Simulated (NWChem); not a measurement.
|  | SMILES | formula | geometry optimised at |
|---|---|---|---|
| A | [NH2][GeH]([OH])[OH] | GeNH5O2 | PBE0/def2-SVP |
| B | C=C1C=NC=N1 | C4H4N2 | PBE-D3(BJ)/def2-SVP |
| C | [F][Be][Br] | BeBrF | PBE0/def2-SVP |
| D | O=C=NB(Cl)O | CHBClNO2 | PBE0/def2-SVP |

### Question
Rank by dipole moment, lowest first, as NWChem gives it at PBE/6-31G*. Flexible species stand in one conformer each, which need not be the lowest.

### Answer
C (0.08 D), A (1.77 D), D (2.21 D), B (2.50 D)
